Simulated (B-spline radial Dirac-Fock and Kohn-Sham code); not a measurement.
Auger decay of the N2 hole in Og

System: atomic oganesson, configuration [Rn] 5f14 6d10 7s2 7p6 (predicted ground configuration).

Input file task.json (cfg lists n, l and occupation; rrms is the nuclear radius in fm):

```json
{"items": [{
  "Z": 118,
  "q": 0,
  "cfg": [[1, 0, 2], [2, 0, 2], [2, 1, 6], [3, 0, 2], [3, 1, 6], [3, 2, 10], [4, 0, 2], [4, 1, 6], [4, 2, 10], [4, 3, 14], [5, 0, 2], [5, 1, 6], [5, 2, 10], [5, 3, 14], [6, 0, 2], [6, 1, 6], [6, 2, 10], [7, 0, 2], [7, 1, 6]],
  "A": 295,
  "rrms": 6.1352,
  "do": ["binding", "quiet", "decay"],
  "holes": ["K", "L1", "L2", "L3", "M1", "M2", "M3", "M4", "M5", "N1", "N2", "N3", "N4", "N5", "N6", "N7"]
}]}
```

Run with: `python xray_run.py task.json out`

Calculated with an atomic code on a B-spline grid, using one-electron (LDA, Dirac) transition rates at Dirac-Fock energies. Kinetic energies are configuration averages from the vacuum level; the two-hole energies are estimated from single-hole states.

```tsv
transition	kinetic energy (eV)	width (meV)	share (%)
N2-N3O2	69.52	451	1.5
N2-N4N6	91.77	5260	18.0
N2-N4N7	133.6	11400	39.0
N2-N5N6	246.6	1940	6.6
N2-N5N7	296.5	409	1.4
N2-N4O1	368.4	648	2.2
N2-N4O2	497.2	608	2.1
N2-N5O2	654.7	521	1.8
N2-N4O3	809.2	407	1.4
N2-N6N7	848.3	310	1.1
N2-N3O7	859.4	190	0.7
N2-N4O4	1000.3	149	0.5
N2-N4O5	1042.7	152	0.5
N2-N6O1	1085.4	153	0.5
N2-N4P1	1213.3	165	0.6
N2-N6O2	1213.9	466	1.6
N2-N7O2	1259.8	683	2.3
N2-N4O6	1276.6	411	1.4
N2-N4O7	1286.5	767	2.6
N2-N6O4	1716.9	190	0.7
N2-N6O5	1760.0	238	0.8
N2-N7O4	1762.8	461	1.6
N2-O2O5	2153.4	143	0.5
N2-O2O7	2396.2	147	0.5
```

Coster-Kronig rates are the weakest part of this model and often come out 1.5 to 2.5 times too large. Super-Coster-Kronig decay this fast strains the one-particle picture, and such widths tend to come out too large. The listed channels hold 90 % of the non-radiative rate. Summed by principal shells, of 29.2 eV in all: NNN 66.5 %, NNO 25.6 %, NNP 3.6 %, NOO 3.0 %, NOP 0.8 %, NNQ 0.5 %.
